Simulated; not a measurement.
Reactions of C2HF2Ga (`C#[C][Ga]([F])[F]`).

Program: an electronic-structure code. Geometries: PBE0-D4/def2-TZVP. ΔE: electronic, gas phase. CCSD(T)/CBS adds triple-zeta CCSD(T) − MP2 to the extrapolated MP2 energy (def2 sets, frozen cores). This one scheme is used for every species, atoms too. DFT in def2-TZVPP. No spin–orbit coupling; open shells (•) take unrestricted orbitals. Spin–orbit coupling would lower the free atoms: a little for C, F; clearly for Ga. Elements past krypton have def2 core potentials. For Ga, I outer-core shells are correlated without core-valence functions, so the limit isn't a true one: a few kJ/mol of doubt a bond, and 10 to 20 or more in all where bonds break to atoms. Scalar relativity is left out up to krypton. One conformer a species, not always the lowest.

```tsv
reaction	r2SCAN-D4 (kJ/mol)	CCSD/CBS(def2) (kJ/mol)	ωB97M-V (kJ/mol)	CCSD(T)/CBS(def2) (kJ/mol)
`C#[C][Ga]([F])[F]` → 2 C• + 2 F• + Ga• + H•	2492	2434	2473	2492
`C#[C][Ga]([F])[F]` + CH₃SH → `C[S][Ga]([F])[F]` + `C#C`	-55	-49	-51	-51
`C#[C][Ga]([F])[F]` + H–F → `[F][Ga]([F])[F]` + `C#C`	-33	-23	-30	-21
`C#[C][Ga]([F])[F]` + H₂ → `[F][GaH][F]` + `C#C`	8	6	3	10
`C#[C][Ga]([F])[F]` + `CCO` → `C#COCC` + `[F][GaH][F]`	91	113	97	112
`C#[C][Ga]([F])[F]` + `N=C=O` → `O=C=[N][Ga]([F])[F]` + `C#C`	-27	-32	-28	-29
`C#[C][Ga]([F])[F]` + HCl → `C#[C][Ga]([F])[Cl]` + H–F	-31	-36	-32	-37
`C#[C][Ga]([F])[F]` + CH₃NH₂ → `C[NH][Ga]([F])[F]` + `C#C`	-5	-8	-4	-8
`C#[C][Ga]([F])[F]` + `COC(=O)O` → `C#COC(=O)OC` + `[F][GaH][F]`	140	158	145	157
`C#[C][Ga]([F])[F]` + HI → `[F][Ga]([F])[I]` + `C#C`	-89	-86	-85	-85
```

Largest T1 diagnostic: 0.018, for `N=C=O`.

Wall times of runs on species here (2 to 11 atoms): PBE0-D4/def2-TZVPP single point (20 runs), 0.05 to 3.3 s each; B97M-V/def2-TZVPP single point (19 runs), 0.15 to 8.5 s each; PBE0-D4/def2-TZVP relaxation (20 runs), 0.15 to 66 s each; PBE0-D4/def2-TZVP vibrational analysis (19 runs), 0.15 s to 2.1 min each. They ran on 2 to 4 threads of various AMD EPYC, Arm Neoverse and Intel Xeon processors (where recorded). Some hosts were shared, so the times are rough. The program was a development build.
